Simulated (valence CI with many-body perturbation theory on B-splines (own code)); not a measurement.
## E1 line list for Es LXXXV

Level of theory: valence CI with perturbative core correlation (CI+MBPT): five valence electrons over a frozen Dirac-Fock core [Ne], radial functions for each j: 11 s, 11 p, 10 d, 8 f, 5 g, 2 h, with the one-electron correlation potential Σ1 (screened to all orders), the two-electron term Σ2, the three-electron term Σ3, Breit, model QED; selected single and double excitations, second order for the rest, scaled by the run's own slope (own B-spline code, finite nucleus).

No measured spectrum was set against this ion. As an estimate, large intervals hold to a few tenths of a per cent, small ones and those within an open d or f shell to about a per cent. Among the levels kept, up to 3500 cm⁻¹ of a level comes from second order outside the variational space, and about a tenth of that is noise between levels of different J, which matters for small intervals.

Lines 151 to 200 of 596 in falling wavelength, among levels below 4184.8 eV, chosen from the strongest by gf and those to the six lowest levels. Wavelengths and rates use the calculated energies. Electric multipoles are in the length gauge, E1 and E2 with the static RPA response of the core. Weak lines are less certain than strong ones. Lines between different terms over intervals too small for the method are left out, as are lines whose strength nearly cancels. The highest levels of a list are the least certain.

Levels are named by their leading jj configuration (3d3/2^4 stands for four electrons in 3d with j = 3/2), which in mixed levels can hold well under half, so a name can repeat and another be missing. Letters in brackets count levels of one name in rising energy.

| λ vac (nm) | Upper | Lower | A (s⁻¹) | S (a.u.) with core polarisation | S without |
| --- | --- | --- | --- | --- | --- |
| 1.835 | (3s 3p1/2^2 3d3/2 3d5/2) J=3/2 [b] | (3s 3p1/2^2 3p3/2 3d3/2) J=3/2 [b] | 6.99e+11 | 8.52e-03 | 8.60e-03 |
| 1.835 | (3s 3p1/2 3p3/2^2 3d5/2) J=3/2 [a] | (3s 3p1/2 3p3/2^3) J=3/2 [a] | 1.22e+12 | 1.49e-02 | 1.50e-02 |
| 1.833 | (3s^2 3p1/2 3d3/2 3d5/2) J=3/2 [a] | (3s^2 3p1/2 3p3/2 3d3/2) J=1/2 [a] | 4.83e+11 | 5.87e-03 | 5.92e-03 |
| 1.833 | (3s 3p1/2^2 3p3/2 3d5/2) J=3/2 [b] | (3s 3p1/2^2 3p3/2^2) J=1/2 | 9.11e+11 | 1.11e-02 | 1.12e-02 |
| 1.832 | (3s^2 3p3/2 3d3/2 3d5/2) J=1/2 [b] | (3s^2 3p3/2^2 3d3/2) J=3/2 [b] | 1.45e+12 | 8.80e-03 | 8.88e-03 |
| 1.831 | (3s 3p1/2 3p3/2^2 3d5/2) J=3/2 [d] | (3s 3p1/2 3p3/2^3) J=3/2 [b] | 1.68e+12 | 2.04e-02 | 2.06e-02 |
| 1.828 | (3s 3p1/2 3p3/2^2 3d5/2) J=5/2 [b] | (3s 3p1/2 3p3/2^3) J=3/2 [a] | 1.18e+12 | 2.14e-02 | 2.16e-02 |
| 1.828 | (3s 3p1/2 3p3/2^2 3d5/2) J=5/2 [d] | (3s 3p1/2 3p3/2^3) J=5/2 | 1.37e+12 | 2.48e-02 | 2.51e-02 |
| 1.827 | (3s^2 3p1/2 3p3/2 3d5/2) J=7/2 [b] | (3s^2 3p1/2 3p3/2^2) J=5/2 | 2.36e+12 | 5.68e-02 | 5.73e-02 |
| 1.826 | (3s^2 3p1/2 3d3/2 3d5/2) J=5/2 [b] | (3s^2 3p1/2 3p3/2 3d3/2) J=5/2 [a] | 4.09e+11 | 7.37e-03 | 7.44e-03 |
| 1.826 | (3s^2 3p1/2 3d3/2 3d5/2) J=5/2 [a] | (3s^2 3p1/2 3p3/2 3d3/2) J=3/2 [a] | 1.60e+12 | 2.88e-02 | 2.91e-02 |
| 1.825 | (3s^2 3p3/2 3d3/2 3d5/2) J=5/2 [d] | (3s^2 3p3/2^2 3d3/2) J=3/2 [b] | 1.35e+12 | 2.43e-02 | 2.45e-02 |
| 1.823 | (3s^2 3p3/2 3d3/2 3d5/2) J=3/2 [b] | (3s^2 3p3/2^2 3d3/2) J=1/2 | 3.31e+11 | 3.96e-03 | 3.99e-03 |
| 1.822 | (3s 3p1/2^2 3d5/2^2) J=5/2 | (3s 3p1/2^2 3p3/2 3d5/2) J=7/2 [a] | 2.80e+11 | 5.02e-03 | 5.06e-03 |
| 1.821 | (3s 3p1/2^2 3d3/2 3d5/2) J=9/2 | (3s 3p1/2^2 3p3/2 3d3/2) J=7/2 | 1.38e+12 | 4.11e-02 | 4.15e-02 |
| 1.820 | (3s^2 3p1/2 3d5/2^2) J=1/2 | (3s^2 3p1/2 3p3/2 3d5/2) J=1/2 | 9.81e+11 | 5.84e-03 | 5.89e-03 |
| 1.820 | (3s^2 3p3/2^2 3d5/2) J=3/2 | (3s^2 3p3/2^3) J=3/2 | 2.39e+12 | 2.85e-02 | 2.87e-02 |
| 1.820 | (3s 3p1/2^2 3d3/2 3d5/2) J=3/2 [a] | (3s 3p1/2^2 3p3/2 3d3/2) J=1/2 [a] | 9.96e+11 | 1.19e-02 | 1.20e-02 |
| 1.819 | (3s^2 3p1/2 3d3/2 3d5/2) J=1/2 | (3s^2 3p1/2 3p3/2 3d3/2) J=1/2 [a] | 1.29e+12 | 7.66e-03 | 7.73e-03 |
| 1.817 | (3s^2 3p3/2 3d3/2 3d5/2) J=5/2 [c] | (3s^2 3p3/2^2 3d3/2) J=3/2 [a] | 1.83e+12 | 3.24e-02 | 3.27e-02 |
| 1.815 | (3s 3p1/2^2 3d5/2^2) J=1/2 | (3s 3p1/2^2 3p3/2 3d5/2) J=3/2 [b] | 1.67e+12 | 9.84e-03 | 9.93e-03 |
| 1.814 | (3s^2 3p1/2 3d5/2^2) J=9/2 | (3s^2 3p1/2 3p3/2 3d5/2) J=9/2 | 7.47e+11 | 2.20e-02 | 2.22e-02 |
| 1.812 | (3s 3p1/2 3p3/2^2 3d5/2) J=5/2 [f] | (3s 3p1/2 3p3/2^3) J=3/2 [b] | 2.36e+12 | 4.15e-02 | 4.19e-02 |
| 1.811 | (3s^2 3p1/2 3d5/2^2) J=1/2 | (3s^2 3p1/2 3p3/2 3d5/2) J=3/2 [b] | 2.47e+12 | 1.45e-02 | 1.46e-02 |
| 1.810 | (3s 3p1/2 3p3/2^2 3d5/2) J=7/2 [e] | (3s 3p1/2 3p3/2^3) J=5/2 | 2.38e+12 | 5.57e-02 | 5.61e-02 |
| 1.808 | (3s^2 3p3/2 3d3/2 3d5/2) J=7/2 [c] | (3s^2 3p3/2^2 3d3/2) J=5/2 | 2.31e+12 | 5.38e-02 | 5.43e-02 |
| 1.808 | (3s^2 3p1/2 3d3/2 3d5/2) J=7/2 [b] | (3s^2 3p1/2 3p3/2 3d3/2) J=5/2 [b] | 1.49e+12 | 3.48e-02 | 3.51e-02 |
| 1.807 | (3s 3p1/2^2 3d3/2 3d5/2) J=3/2 [a] | (3s 3p1/2^2 3p3/2 3d3/2) J=3/2 [a] | 3.38e+11 | 3.94e-03 | 3.98e-03 |
| 1.807 | (3s^2 3p1/2 3d5/2^2) J=3/2 | (3s^2 3p1/2 3p3/2 3d5/2) J=5/2 [a] | 4.44e+11 | 5.17e-03 | 5.22e-03 |
| 1.805 | (3s 3p1/2^2 3d5/2^2) J=1/2 | (3s 3p1/2^2 3p3/2 3d5/2) J=1/2 | 8.49e+11 | 4.93e-03 | 4.97e-03 |
| 1.803 | (3s^2 3p3/2 3d3/2 3d5/2) J=3/2 [c] | (3s^2 3p3/2^2 3d3/2) J=1/2 | 1.66e+12 | 1.92e-02 | 1.94e-02 |
| 1.802 | (3s 3p1/2 3p3/2^2 3d5/2) J=3/2 [b] | (3s 3p1/2 3p3/2^3) J=3/2 [a] | 8.53e+11 | 9.86e-03 | 9.95e-03 |
| 1.802 | (3s^2 3p3/2^2 3d5/2) J=5/2 [b] | (3s^2 3p3/2^3) J=3/2 | 3.34e+12 | 5.80e-02 | 5.85e-02 |
| 1.802 | (3s^2 3p1/2 3p3/2 3d5/2) J=5/2 [b] | (3s^2 3p1/2 3p3/2^2) J=3/2 | 2.36e+12 | 4.10e-02 | 4.13e-02 |
| 1.800 | (3s 3p1/2 3p3/2^2 3d5/2) J=3/2 [e] | (3s 3p1/2 3p3/2^3) J=1/2 | 2.07e+12 | 2.38e-02 | 2.40e-02 |
| 1.799 | (3s^2 3p1/2 3d5/2^2) J=5/2 | (3s^2 3p1/2 3p3/2 3d5/2) J=5/2 [a] | 1.69e+12 | 2.91e-02 | 2.94e-02 |
| 1.798 | (3s 3p1/2 3p3/2^2 3d5/2) J=5/2 [e] | (3s 3p1/2 3p3/2^3) J=5/2 | 8.57e+11 | 1.47e-02 | 1.49e-02 |
| 1.796 | (3s 3p1/2^2 3d5/2^2) J=5/2 | (3s 3p1/2^2 3p3/2 3d5/2) J=5/2 | 1.67e+12 | 2.86e-02 | 2.88e-02 |
| 1.794 | (3s^2 3p1/2 3d5/2^2) J=3/2 | (3s^2 3p1/2 3p3/2 3d5/2) J=3/2 [a] | 1.93e+12 | 2.20e-02 | 2.22e-02 |
| 1.793 | (3s^2 3p1/2 3p3/2 3d5/2) J=3/2 [b] | (3s^2 3p1/2 3p3/2^2) J=5/2 | 2.10e+11 | 2.39e-03 | 2.41e-03 |
| 1.791 | (3s 3p1/2^2 3d5/2^2) J=3/2 | (3s 3p1/2^2 3p3/2 3d5/2) J=3/2 [a] | 1.07e+12 | 1.22e-02 | 1.23e-02 |
| 1.788 | (3s 3p1/2^2 3d3/2 3d5/2) J=7/2 [b] | (3s 3p1/2^2 3p3/2 3d3/2) J=7/2 | 1.75e+11 | 3.96e-03 | 4.00e-03 |
| 1.788 | (3s^2 3p3/2 3d3/2 3d5/2) J=3/2 [c] | (3s^2 3p3/2^2 3d3/2) J=3/2 [a] | 6.80e+11 | 7.67e-03 | 7.74e-03 |
| 1.785 | (3s 3p1/2 3p3/2^2 3d5/2) J=5/2 [c] | (3s 3p1/2 3p3/2^3) J=3/2 [a] | 1.29e+12 | 2.18e-02 | 2.20e-02 |
| 1.785 | (3s^2 3p3/2 3d3/2 3d5/2) J=5/2 [c] | (3s^2 3p3/2^2 3d3/2) J=5/2 | 6.62e+11 | 1.11e-02 | 1.12e-02 |
| 1.784 | (3s 3p1/2^2 3p3/2 3d5/2) J=7/2 [b] | (3s 3p1/2^2 3p3/2^2) J=5/2 | 6.88e+11 | 1.54e-02 | 1.56e-02 |
| 1.784 | (3s 3p1/2^2 3d5/2^2) J=9/2 | (3s 3p1/2^2 3p3/2 3d5/2) J=9/2 | 7.23e+11 | 2.03e-02 | 2.04e-02 |
| 1.783 | (3s^2 3p1/2 3d5/2^2) J=7/2 | (3s^2 3p1/2 3p3/2 3d5/2) J=7/2 [a] | 8.34e+11 | 1.87e-02 | 1.88e-02 |
| 1.778 | (3s^2 3p3/2 3d3/2 3d5/2) J=9/2 [b] | (3s^2 3p3/2^2 3d3/2) J=7/2 | 2.63e+12 | 7.30e-02 | 7.37e-02 |
| 1.774 | (3s^2 3p3/2 3d3/2 3d5/2) J=5/2 [d] | (3s^2 3p3/2^2 3d3/2) J=3/2 [a] | 2.59e+11 | 4.29e-03 | 4.33e-03 |

Timing: the calculation behind this needed 2.5 min (wall time) on one thread of Arm Neoverse V1. The host was shared with other jobs.
